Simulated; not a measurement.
Calculated with an electronic-structure code (gas phase, PBE0-D4/def2-TZVP geometries, no zero-point term in ΔE). CCSD(T)/CBS adds triple-zeta CCSD(T) − MP2 to the extrapolated MP2 energy (def2 sets, frozen cores). This one scheme is used for every species. Elements past krypton have def2 core potentials. For I outer-core shells are correlated without core-valence functions, which leaves a few kJ/mol of doubt a bond. Each species was taken in one conformer, which may not be the lowest. Close contacts that the SMILES don't draw, and that count in the energies: I···B 2.50 Å in `BCI`.

Reaction (formal exchange of groups at a C–B bond): `BCI` + `[CH3][AlH2]` → `[AlH2][CH2]CI` + BH₃

`BCI`:

Cartesian coordinates in Å:
```
B -0.286 0.183 0.800
C 0.217 0.282 -0.662
I 0.256 -1.893 -0.490
H 0.505 0.223 1.694
H -1.460 0.133 1.012
H 1.239 0.575 -0.881
H -0.472 0.497 -1.474
```

`[CH3][AlH2]`:

Z-matrix (Å, degrees):
```
C
Al 1 1.950
H 1 1.093 2 112.5
H 1 1.093 2 112.6 3 123.1
H 1 1.097 2 109.5 3 -118.4
H 2 1.590 1 120.6 3 29.8
H 2 1.590 1 120.6 3 -151.5
```

`[AlH2][CH2]CI`:

Cartesian coordinates in Å:
```
Al -1.487 -0.327 0.941
C 0.405 -0.087 0.440
C 0.623 0.289 -0.995
I 2.717 0.545 -1.523
H -2.633 -0.125 -0.141
H -1.837 -0.722 2.437
H 0.829 0.667 1.114
H 0.929 -1.018 0.688
H 0.278 -0.467 -1.697
H 0.177 1.244 -1.265
```

BH₃:

```xyz
4

B     0.000    0.000    0.000
H    -0.269    0.456   -1.070
H     1.141   -0.168    0.307
H    -0.872   -0.288    0.763
```

| species | CCSD(T)/CBS(def2) energy (Eh) |
| --- | --- |
| `BCI` | -362.68061 |
| `[CH3][AlH2]` | -283.05813 |
| `[AlH2][CH2]CI` | -619.15490 |
| BH₃ | -26.55200 |

(1) Work out ΔE.

Largest T1 diagnostic among the species: 0.010.

## Answers

(1) ΔE = (-619.15490) + (-26.55200) − (-362.68061) − (-283.05813) = 0.03184 Eh = +83.6 kJ/mol.

The D4 term adds −3.3 kJ/mol with B3LYP and −2.2 kJ/mol with PBE0; it sums over pairs of atoms, weighted by their polarisabilities, and B3LYP, whose exchange is more repulsive, gets the larger term. In def2-TZVPP, CCSD(T) changes the Hartree–Fock value by +22.4 kJ/mol (the triples alone add +3.6 kJ/mol) and MP2 changes it by +24.0 kJ/mol.

B3LYP here is the variant with VWN-RPA as its local correlation; programs differ in this.

Wall times of runs on species here (4 to 10 atoms): PBE0-D4/def2-TZVPP single point (4 runs), 0.45 to 3.2 s each on 2 to 4 threads; PBE0-D4/def2-TZVP relaxation (4 runs), 2 to 40 s each on 2 to 4 threads; CCSD(T)/def2-TZVPP single point (4 runs), 0.85 s to 3 min each on 2 to 4 threads; PBE0-D4/def2-TZVP vibrational analysis (3 runs), 3.5 to 66 s each on 2 threads. They ran on Arm Neoverse V1 or Arm Neoverse V2 (where recorded). Some hosts were shared with other jobs. The program was a development build.
